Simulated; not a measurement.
Program: an electronic-structure code.

Input:

```yaml
crystal:
  lattice:
    - [5.048742, 0.0, 0.0]
    - [0.0, 5.048742, 0.0]
    - [0.0, 0.0, 15.1647]
  atoms:
    - { symbol: H, position: [0.4277868, 0.0, 0.0659426] }
    - { symbol: H, position: [0.0722132, 0.0, 0.0659426] }
    - { symbol: H, position: [0.9277868, 0.0, 0.0659426] }
    - { symbol: H, position: [0.5722132, 0.0, 0.0659426] }
    - { symbol: H, position: [0.4277868, 0.5, 0.0659426] }
    - { symbol: H, position: [0.0722132, 0.5, 0.0659426] }
    - { symbol: H, position: [0.9277868, 0.5, 0.0659426] }
    - { symbol: H, position: [0.5722132, 0.5, 0.0659426] }
    - { symbol: C, position: [0.25, 0.0, 0.1077964] }
    - { symbol: C, position: [0.75, 0.0, 0.1077964] }
    - { symbol: C, position: [0.25, 0.5, 0.1077964] }
    - { symbol: C, position: [0.75, 0.5, 0.1077964] }
    - { symbol: C, position: [0.25, 0.25, 0.1666502] }
    - { symbol: C, position: [0.75, 0.25, 0.1666502] }
    - { symbol: C, position: [0.25, 0.75, 0.1666502] }
    - { symbol: C, position: [0.75, 0.75, 0.1666502] }
    - { symbol: C, position: [-0.00433747, 0.24989855, 0.22067765] }
    - { symbol: C, position: [0.50434336, 0.24989664, 0.22068945] }
    - { symbol: C, position: [5.764e-05, 0.74980644, 0.23121433] }
    - { symbol: C, position: [0.49996695, 0.74979836, 0.23122477] }
    - { symbol: C, position: [-0.00187103, 0.01742342, 0.28666112] }
    - { symbol: C, position: [0.50187826, 0.01742099, 0.28667452] }
    - { symbol: C, position: [-0.00236757, 0.48313148, 0.28672383] }
    - { symbol: C, position: [0.50232834, 0.48311839, 0.28674627] }
    - { symbol: C, position: [0.24999103, 0.1114183, 0.33151626] }
    - { symbol: C, position: [0.7500107, 0.08512651, 0.34115442] }
    - { symbol: C, position: [0.24996051, 0.38687735, 0.33012847] }
    - { symbol: C, position: [0.75006799, 0.41748106, 0.34306155] }
    - { symbol: B, position: [0.75028576, 0.50203961, 0.44189599] }
    - { symbol: H, position: [0.95602465, 0.53295988, 0.48040985] }
    - { symbol: H, position: [0.75003623, 0.99576298, 0.40736499] }
    - { symbol: H, position: [0.5447465, 0.52803236, 0.4808144] }
basis:
  ecutwfc: 420.0
kpoints:
  mp_grid: { grid: [3, 3, 1] }
hamiltonian:
  xc: pbe
  pseudopotentials: { kind: paw, paw: { folder: soft_1 } }
scf:
  occupations: { method: gaussian, width: 0.02 }
  lower_state_search: "off"
  max_iter: 67
neb:
  images: 3
  f_tol: 0.2
  max_iterations: 8
  order_check: false
  constraints: [{ sites: [0, 1, 2, 3, 4, 5, 6, 7, 8, 9, 10, 11, 12, 13, 14, 15] }]
  final_atoms:
    - { symbol: H, position: [0.42778688, 0.0, 0.06594262] }
    - { symbol: H, position: [0.07221316, 0.0, 0.06594262] }
    - { symbol: H, position: [0.92778692, 0.0, 0.06594262] }
    - { symbol: H, position: [0.5722132, 0.0, 0.06594262] }
    - { symbol: H, position: [0.42778688, 0.50000004, 0.06594262] }
    - { symbol: H, position: [0.07221316, 0.50000004, 0.06594262] }
    - { symbol: H, position: [0.92778692, 0.50000004, 0.06594262] }
    - { symbol: H, position: [0.5722132, 0.50000004, 0.06594262] }
    - { symbol: C, position: [0.25000002, 0.0, 0.1077964] }
    - { symbol: C, position: [0.75000006, 0.0, 0.1077964] }
    - { symbol: C, position: [0.25000002, 0.50000004, 0.1077964] }
    - { symbol: C, position: [0.75000006, 0.50000004, 0.1077964] }
    - { symbol: C, position: [0.25000002, 0.25000002, 0.16665018] }
    - { symbol: C, position: [0.75000006, 0.25000002, 0.16665018] }
    - { symbol: C, position: [0.25000002, 0.75000006, 0.16665018] }
    - { symbol: C, position: [0.75000006, 0.75000006, 0.16665018] }
    - { symbol: C, position: [-0.00436231, 0.2501346, 0.22068174] }
    - { symbol: C, position: [0.50436428, 0.25011582, 0.22067959] }
    - { symbol: C, position: [3.716e-05, 0.75025314, 0.23122251] }
    - { symbol: C, position: [0.49996526, 0.75019541, 0.23121392] }
    - { symbol: C, position: [-0.00232681, 0.01690639, 0.28671845] }
    - { symbol: C, position: [0.5023064, 0.01687935, 0.28672405] }
    - { symbol: C, position: [-0.00190452, 0.48265738, 0.28670241] }
    - { symbol: C, position: [0.50194544, 0.48261689, 0.28667105] }
    - { symbol: C, position: [0.25001099, 0.11313527, 0.33009757] }
    - { symbol: C, position: [0.74987753, 0.08242566, 0.3430446] }
    - { symbol: C, position: [0.25003098, 0.38861166, 0.33152855] }
    - { symbol: C, position: [0.75004448, 0.4151084, 0.34114663] }
    - { symbol: B, position: [0.7502908, 0.99628975, 0.44178371] }
    - { symbol: H, position: [0.74949624, 0.50445005, 0.4074168] }
    - { symbol: H, position: [0.95628592, 0.97059319, 0.48053383] }
    - { symbol: H, position: [0.54501316, 0.96406302, 0.48050157] }
  optimiser: bfgs
```

Run as:

```bash
$ dft run input.yaml --threads 2 --pin off --max-ram 5120MiB --backend cpu --events-out ev --progress --plain --runs-dir out
```

Question: What does the program answer?

Answer: The input was rejected before any iteration.

```
Error: YAML parse error: error: line 89 column 14: unknown variant `bfgs`, expected one of quadratic_models, fire, lbfgs
  --> <input>:89:14
   |
87 |     - { symbol: H, position: [0.95628592, 0.97059319, 0.48053383] }
88 |     - { symbol: H, position: [0.54501316, 0.96406302, 0.48050157] }
89 |   optimiser: bfgs
   |              ^ unknown variant `bfgs`, expected one of quadratic_models, fire, lbfgs
90 | checkpoint: { write: ck, compress: false, write_wavefunctions: false, write_ev…
```

The PBE path search behind this (32 atoms in its input) lasted 0.02 s of wall time on 2 threads of Arm Neoverse V2. The host was shared, and the program was a development build.
